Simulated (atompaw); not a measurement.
## uranium (U): PAW (atompaw) pseudisation with PBE, scalar-relativistic reference atom.

The input file (atompaw 4.2.0.5):

```
U 92
GGA-PBE scalarrelativistic loggrid 2001 logderivrange -9 5 351
7 7 6 5 0 0
7 0 1.5
7 1 0.5
6 2 1
5 3 3
0 0 0
c
c
c
c
c
v
v
c
c
c
c
v
v
c
c
v
v
c
v
3
3.00 2.25 2.65 2.25
n
n
n
y
0.35
n
custom polynom gramschmidtortho sinc
4 1 ultrasoft
1.75
3.00
2.15
3.00
1.20
1.60
3.00
1.55
PWSCFOUT
UPFDX 0.0125d0 UPFXMIN -7.d0 UPFZMESH 92.d0
END
```

Command:

```bash
atompaw < U.input > U.log
```

Resulting log (summary file):

```
Completed calculations for U (AE)

 Exchange-correlation type: GGA, Perdew-Burke-Ernzerhof

 Radial integration grid is logarithmic
 r0 =   7.5405733E-05 h =   6.9373274E-03   n =      2001 rmax =   8.0000000E+01

 Scalar relativistic calculation

 AEatom converged in  36 iterations
   nz     =  92.00
   delta  =       2.256766464022E-15

 All Electron Orbital energies:
  n  l      occupancy      energy
  1  0      2.0000000E+00 -8.5340483E+03
  2  0      2.0000000E+00 -1.5956765E+03
  3  0      2.0000000E+00 -4.0291768E+02
  4  0      2.0000000E+00 -1.0272019E+02
  5  0      2.0000000E+00 -2.2857988E+01
  6  0      2.0000000E+00 -3.5706985E+00
  7  0      1.5000000E+00 -3.4392801E-01
  2  1      6.0000000E+00 -1.3246869E+03
  3  1      6.0000000E+00 -3.2773469E+02
  4  1      6.0000000E+00 -7.8175862E+01
  5  1      6.0000000E+00 -1.5282263E+01
  6  1      6.0000000E+00 -1.7607566E+00
  7  1      5.0000000E-01 -1.0946541E-01
  3  2      1.0000000E+01 -2.6276021E+02
  4  2      1.0000000E+01 -5.3551299E+01
  5  2      1.0000000E+01 -7.3269203E+00
  6  2      1.0000000E+00 -2.1166416E-01
  4  3      1.4000000E+01 -2.7450783E+01
  5  3      3.0000000E+00 -2.9739833E-01

 Total energy
   Total                    :   -55958.01098769230884

 ---
 Completed calculations for U (SC)

 Exchange-correlation type: GGA, Perdew-Burke-Ernzerhof

 Radial integration grid is logarithmic
 r0 =   7.5405733E-05 h =   6.9373274E-03   n =      2001 rmax =   8.0000000E+01

 Scalar relativistic calculation

 SCatom converged in   5 iterations
   nz     =  92.00
   delta  =       1.310643947886E-14

 Valence Electron Orbital energies:
  n  l      occupancy      energy
   6  0      2.0000000E+00 -3.5706985E+00
   7  0      1.5000000E+00 -3.4392801E-01
   6  1      6.0000000E+00 -1.7607566E+00
   7  1      5.0000000E-01 -1.0946541E-01
   5  2      1.0000000E+01 -7.3269203E+00
   6  2      1.0000000E+00 -2.1166416E-01
   5  3      3.0000000E+00 -2.9739833E-01

 Total energy
   Total                    :   -55958.01098766747600
   Valence                  :    -1330.38882265529810

 PAW parameters:
       lmax =            3
         rc =    3.0061092232255393
        irc =         1528
   rc_shape =    2.2619062898987821
    rc_vloc =    2.6532130996965644
    rc_core =    2.2619062898987821
   Vloc: Non norm-conserving form with l= 4;e=   1.0000E+00
   Projector type: polynomial pseudization + Gram-Schmidt ortho.
   Sinc^2 compensation charge shape zeroed at   2.2619E+00

 Number of basis functions     8
 No.   n  nodes  l      Energy         Cp coeff         Occ
  1    6    5    0   -0.3570698E+01  0.1000000E+01  0.2000000E+01
  2    7    6    0   -0.3439280E+00  0.8691023E+00  0.1500000E+01
  3    6    4    1   -0.1760757E+01  0.1000000E+01  0.6000000E+01
  4    7    5    1   -0.1094654E+00  0.5408415E+00  0.5000000E+00
  5    5    2    2   -0.7326920E+01  0.1000000E+01  0.1000000E+02
  6    6    3    2   -0.2116642E+00  0.1424361E+01  0.1000000E+01
  7    5    1    3   -0.2973983E+00  0.1000000E+01  0.3000000E+01
  8  999    2    3    0.3500000E+00  0.9980287E+00  0.0000000E+00

 Eigenvalues of overlap operator (in the basis of projectors):
    1        5.98232680E-01
    2        7.09588567E-01
    3        7.29018742E-01
    4        7.43277887E-01
    5        2.50626270E+01
    6        3.50005526E+01
    7        3.37277032E+02
    8        1.25336873E+03

 Orbital leakage outside PAW augmentation regions
   orb  is_core?  %out_of_sphere
   1 0    T           0.00
   2 0    T           0.00
   3 0    T           0.00
   4 0    T           0.00
   5 0    T           0.00
   6 0    F           0.53
   7 0    F          77.42
   2 1    T           0.00
   3 1    T           0.00
   4 1    T          -0.00
   5 1    T           0.00
   6 1    F           4.32
   7 1    F          95.21
   3 2    T           0.00
   4 2    T           0.00
   5 2    F           0.00
   6 2    F          47.80
   4 3    T           0.00
   5 3    F           4.54

 Summary of PAW energies
   Total valence energy     :  -1330.38882158544698
   Smooth energy            :    126.04557114192821
   One center               :  -1456.43439272737510
   Smooth kinetic           :    137.27844860497922
   Vloc energy              :      4.93034392786828
   Smooth exch-corr         :    -28.59652054767606
   One-center xc            :   -915.03005810075615
```

The run took about 11 s on one core of a shared server CPU.
